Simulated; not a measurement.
Species: Os8+. Configuration: [Xe] 4f14 (the NIST ground configuration).

Method: Dirac Kohn-Sham, BLYP, spin-unpolarised, spherical densities, finite nucleus; Fermi nuclear charge, rms radius 5.4126 fm; computed with a radial shooting solver on a logarithmic mesh with Libxc functionals.

Energy parts (eV):
part                       energy
total                  -469795.14
kinetic                 533082.79
electron-nucleus      -1168810.79
Hartree                 175127.79
exchange-correlation     -9194.93

Orbitals (lengths in bohr, moments of r in powers of bohr; r(max) is where P^2 peaks; r(90%) holds 90 % of the orbital's charge):
| orbital | occ. | eigenvalue (eV) | <r> | <r^2> | r(90%) | r(max) | small-component weight |
|---|---|---|---|---|---|---|---|
| 1s1/2 | 2 | -73862.40 | 0.01774 | 0.0004336 | 0.0323 | 0.01103 | 8.26e-02 |
| 2s1/2 | 2 | -12954.53 | 0.07426 | 0.006585 | 0.116 | 0.06360 | 1.88e-02 |
| 2p1/2 | 2 | -12411.57 | 0.06130 | 0.004684 | 0.102 | 0.04710 | 1.89e-02 |
| 2p3/2 | 4 | -10879.94 | 0.06949 | 0.005879 | 0.113 | 0.05415 | 1.69e-02 |
| 3s1/2 | 2 | -3105.019 | 0.1934 | 0.04290 | 0.284 | 0.1790 | 6.23e-03 |
| 3p1/2 | 2 | -2861.433 | 0.1834 | 0.03925 | 0.276 | 0.1674 | 6.17e-03 |
| 3p3/2 | 4 | -2527.364 | 0.1986 | 0.04576 | 0.297 | 0.1818 | 5.61e-03 |
| 3d3/2 | 4 | -2118.181 | 0.1734 | 0.03531 | 0.270 | 0.1420 | 5.50e-03 |
| 3d5/2 | 6 | -2045.786 | 0.1780 | 0.03709 | 0.276 | 0.1460 | 5.35e-03 |
| 4s1/2 | 2 | -747.8831 | 0.4316 | 0.2105 | 0.620 | 0.4052 | 2.08e-03 |
| 4p1/2 | 2 | -645.5221 | 0.4355 | 0.2161 | 0.633 | 0.4042 | 1.98e-03 |
| 4p3/2 | 4 | -566.9716 | 0.4691 | 0.2503 | 0.681 | 0.4343 | 1.77e-03 |
| 4d3/2 | 4 | -398.7046 | 0.4820 | 0.2690 | 0.721 | 0.4292 | 1.57e-03 |
| 4d5/2 | 6 | -384.1395 | 0.4932 | 0.2815 | 0.738 | 0.4387 | 1.52e-03 |
| 4f5/2 | 6 | -170.7567 | 0.5447 | 0.3621 | 0.885 | 0.4024 | 1.14e-03 |
| 4f7/2 | 8 | -167.9080 | 0.5521 | 0.3720 | 0.897 | 0.4071 | 1.11e-03 |
| 5s1/2 | 2 | -205.1550 | 0.9774 | 1.067 | 1.39 | 0.9048 | 5.22e-04 |
| 5p1/2 | 2 | -172.0575 | 1.046 | 1.227 | 1.50 | 0.9564 | 4.56e-04 |
| 5p3/2 | 4 | -158.0542 | 1.122 | 1.410 | 1.60 | 1.028 | 4.05e-04 |
| 5d3/2 | 0 | -110.1841 | 1.336 | 2.015 | 1.94 | 1.193 | 2.87e-04 |
| 5d5/2 | 0 | -108.2295 | 1.362 | 2.091 | 1.98 | 1.218 | 2.78e-04 |
| 6s1/2 | 0 | -89.8207 | 1.981 | 4.347 | 2.75 | 1.923 | 1.68e-04 |

The highest occupied level is 5p3/2 at -158.05 eV. Summed over all electrons, <r^2> = 20.76 bohr^2, which gives a Langevin (diamagnetic) susceptibility term of -16.4 x 10^-6 cm^3/mol. For comparison, the ionisation energy in NIST's Atomic Spectra Database is 168.7 eV (semi-empirical). In exact Kohn-Sham theory the highest level is minus the ionisation energy, but local and semilocal functionals leave it too shallow, through self-interaction and a potential that decays too fast; potentials with the right tail come closer. The electron density at the nucleus is 1.676e+06 e/bohr^3.

The run behind this needed 0.15 s of wall time on one thread (processor not recorded).
